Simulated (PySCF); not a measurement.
Compounds:

A. `InChI=1S/C3H11O2PSi3/c4-2(1-7)3(5)8-9-6/h1,6,8-9H2,7H3`
B. `CC(C)/C=N\N[SiH3]`
C. `N#C[C@H]1CC[SiH2]OC1`

Spectrum 1. 1H NMR (300 MHz, computed): δ 5.06 (m, 1H), 4.82 (m, 1H), 4.44 (m, 1H), 3.90 (m, 1H), 2.60 (m, 1H), 2.32 (m, 1H), 1.83 (m, 1H), 1.00 (m, 1H), 0.72 (m, 1H). 13C{1H} NMR (computed): δ 124.3 (C), 69.9 (CH2), 31.6 (CH2), 31.5 (CH), 12.6 (CH2).

Spectrum 2. 1H NMR (300 MHz, computed): δ 6.27 (d, 1H), 4.90 (br s, 1H), 4.80 (s, 3H), 2.44 (m, 1H), 1.02 (d, 6H). 13C{1H} NMR (computed): δ 146.1 (CH), 24.3 (CH), 21.9 (CH3).

Spectrum 3. 1H NMR (300 MHz, computed): δ 4.44 (m, 2H), 4.02 (m, 2H), 3.96 (t, 3H), 2.52 (q, 2H), 1.25 (m, 2H). 13C{1H} NMR (computed): δ 248.9 (C), 206.6 (C), 21.2 (CH2).

PySCF 2.14 calculation with GFN2-xTB geometry and σ from GIAO-PBE0/pcSseg-1; no solvent, no relativistic terms, one conformer, one averaged value for each set of equivalent atoms.

References, each an isolated molecule treated in the same way: 1H (σref 31.72) and 13C (σref 186.93) against TMS. Splittings of carbon signals by F and P are missing where no couplings were computed. Where no couplings were computed, multiplicities follow the n + 1 count of equivalent neighbours, and m marks all less simple cases (inequivalent or close neighbours, rings, F or P nearby). Shifts are as computed. Against solution values, carbons near 30 ppm lie about +3 ppm off and those near 130 ppm about +5 ppm. Of 1211 compounds with measured shifts, 218 miss one by over three times the rms of a fit or turn the order of signals round; such compounds aren't used in these exercises. OH and NH positions are gas-phase values without hydrogen bonding to other molecules.

Question: Which spectrum belongs to which compound?

Answer: 1–C, 2–B, 3–A.

- Spectrum 1 (C): 5 13C signals; δC 124.3 is a nitrile carbon; δC 69.9 is an sp3 CH2 bonded to O.
- Spectrum 2 (B): 3 13C signals; δC 24.3 is an sp3 CH; δC 21.9 is a methyl carbon.
- Spectrum 3 (A): 3 13C signals; δC 206.6 is a ketone carbonyl carbon; δC 21.2 is an sp3 CH2 bonded to Si, α to a carbonyl.

Cost: 3 timed runs behind this (PBE0/pcSseg-1 NMR shielding; inputs of 17 to 20 atoms) took 33 to 81 s of wall time each, on one thread of Arm Neoverse V1 or Intel Xeon at 2.5 GHz. The hosts were shared with other jobs, which can slow a run.
